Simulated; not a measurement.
What each rung costs, and what it gives

Saddle point of CH7NO2Si, singlet (CH₅NOSi ([NH2][C]([O])[SiH3]) + H₂O → CH₅NOSi ([NH2][C]([OH])[SiH2]) + H₂O; bonds formed: H1–O7, O5–H6; bonds broken: H1–Si2, H6–O7), PBE0-D4/def2-TZVP structure:

| atom | x (Å) | y (Å) | z (Å) |
| --- | --- | --- | --- |
| H1 | 1.8463 | 0.2723 | -0.3177 |
| Si2 | 0.8208 | -0.9574 | 0.6459 |
| C3 | -0.7379 | -0.0187 | -0.1002 |
| N4 | -1.9683 | -0.5122 | -0.0328 |
| O5 | -0.5899 | 1.0893 | -0.6905 |
| H6 | 0.6306 | 1.3291 | -0.8333 |
| O7 | 1.7942 | 1.2882 | -0.9101 |
| H8 | 0.5291 | -0.6745 | 2.0963 |
| H9 | 0.3585 | -2.3826 | 0.5059 |
| H10 | -2.7418 | -0.0143 | -0.4501 |
| H11 | -2.1356 | -1.3832 | 0.4372 |
| H12 | 2.1939 | 1.9639 | -0.3508 |

Barriers are electronic and count from the start structure reached by relaxing down the imaginary mode.

Program: an electronic-structure code. Basis: as named in each row. Cores are frozen in the correlated methods. B3LYP uses VWN-RPA correlation. Extrapolation: Hartree–Fock as exp(−7.88 √X), correlation as X^−2.97.

Times are rough, for one single point on 8 threads of a shared host (Arm Neoverse V1).

The estimate by CCSD(T) at an estimated basis limit (MP2 extrapolated from triple and quadruple zeta, plus CCSD(T) − MP2 in triple zeta) is 1.754 eV.

```json
{"method": "HF", "basis": "STO-3G", "time (s)": "under 1", "barrier (eV)": "1.805", "method less estimate": "0.050"}
{"method": "PBE-D4", "basis": "STO-3G", "time (s)": "under 1", "barrier (eV)": "0.177", "method less estimate": "-1.577"}
{"method": "SPW92", "basis": "def2-SVP", "time (s)": "under 1", "barrier (eV)": "0.750", "method less estimate": "-1.004"}
{"method": "B3LYP-D4", "basis": "6-31G", "time (s)": "under 1", "barrier (eV)": "1.110", "method less estimate": "-0.644"}
{"method": "SPW92", "basis": "def2-TZVPP", "time (s)": "1", "barrier (eV)": "0.919", "method less estimate": "-0.835"}
{"method": "PBE-D4", "basis": "def2-SVP", "time (s)": "2", "barrier (eV)": "1.109", "method less estimate": "-0.645"}
{"method": "PBE0-D4", "basis": "def2-SVP", "time (s)": "2", "barrier (eV)": "1.328", "method less estimate": "-0.427"}
{"method": "PBE-D4", "basis": "def2-TZVPP", "time (s)": "2", "barrier (eV)": "1.250", "method less estimate": "-0.504"}
{"method": "BLYP-D4", "basis": "def2-TZVPP", "time (s)": "2", "barrier (eV)": "1.436", "method less estimate": "-0.319"}
{"method": "BHLYP-D4", "basis": "def2-TZVPP", "time (s)": "2", "barrier (eV)": "1.824", "method less estimate": "0.070"}
{"method": "B3LYP-D4", "basis": "def2-TZVPP", "time (s)": "2", "barrier (eV)": "1.578", "method less estimate": "-0.177"}
{"method": "CAM-B3LYP-D4", "basis": "def2-TZVPP", "time (s)": "2", "barrier (eV)": "1.636", "method less estimate": "-0.119"}
{"method": "PBE0-D4", "basis": "def2-TZVPP", "time (s)": "2", "barrier (eV)": "1.445", "method less estimate": "-0.309"}
{"method": "r2SCAN-D4", "basis": "def2-TZVPP", "time (s)": "3", "barrier (eV)": "1.447", "method less estimate": "-0.307"}
{"method": "r2SCAN0-D4", "basis": "def2-TZVPP", "time (s)": "4", "barrier (eV)": "1.572", "method less estimate": "-0.183"}
{"method": "wB97M-V", "basis": "def2-SVP", "time (s)": "4", "barrier (eV)": "1.509", "method less estimate": "-0.246"}
{"method": "B2PLYP", "basis": "def2-TZVPP", "time (s)": "4", "barrier (eV)": "1.690", "method less estimate": "-0.065"}
{"method": "PBE-QIDH", "basis": "def2-TZVPP", "time (s)": "4", "barrier (eV)": "1.657", "method less estimate": "-0.098"}
{"method": "RPA on PBE", "basis": "def2-TZVPP", "time (s)": "4", "barrier (eV)": "1.716", "method less estimate": "-0.039"}
{"method": "B97M-V", "basis": "def2-TZVPP", "time (s)": "6", "barrier (eV)": "1.613", "method less estimate": "-0.141"}
{"method": "wB97M-V", "basis": "def2-TZVPP", "time (s)": "6", "barrier (eV)": "1.674", "method less estimate": "-0.081"}
{"method": "CCSD(T)", "basis": "def2-SVP", "time (s)": "6", "barrier (eV)": "1.715", "method less estimate": "-0.040"}
{"method": "wB97X-V", "basis": "def2-TZVPP", "time (s)": "6", "barrier (eV)": "1.707", "method less estimate": "-0.047"}
{"method": "MP2", "basis": "def2-QZVPP", "time (s)": "34", "barrier (eV)": "1.767", "method less estimate": "0.013"}
{"method": "CCSD(T)", "basis": "def2-TZVPP", "time (s)": "140", "barrier (eV)": "1.731", "method less estimate": "-0.023"}
```

All methods are single points on the PBE0-D4 structures.

No T1 diagnostic of these runs exceeds 0.017.

Labels in which every atom is bracketed show which atoms are joined, not bond orders.
